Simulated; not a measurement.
Basis-set extrapolation for CH9NSSi2, SMILES `C[SiH](S)N[SiH3]` (PBE0-D4/def2-TZVP geometry, frozen core). Multiplicity 1, RHF reference.

```
                       def2-TZVPP    def2-QZVPP
                 HF  -1073.131837  -1073.166456
    MP2 correlation     -0.819931     -0.881092
CCSD(T) correlation     -0.923961       not run
```

Energies in hartree. Use E(X) = E(∞) + A·exp(−7.88·√X) for Hartree–Fock and E(X) = E(∞) + B·X^(−2.97) for correlation, with X = 3 and 4, and add CCSD(T) minus MP2 of the smaller set to the MP2 limit.

Problem. What is the CCSD(T) energy at the basis-set limit?

Solution. HF limit: -1073.166456 + (-0.034619) × 0.13774 = -1073.17122. MP2 limit: -0.881092 + (-0.061161) × 0.74074 = -0.92640. Higher-order term: -0.923961 − (-0.819931) = -0.10403. Total: -1074.20165 hartree, 3.97 eV below CCSD(T)/def2-TZVPP.

Wall times of runs on this molecule (14 atoms): PBE0-D4/def2-TZVPP single point, 2.6 s; PBE0-D4/def2-TZVP relaxation, 82 s. They ran on one NVIDIA H100 GPU, with 2 threads of AMD EPYC 7R13. The hosts and some GPUs were shared with other jobs. The program was a development build.
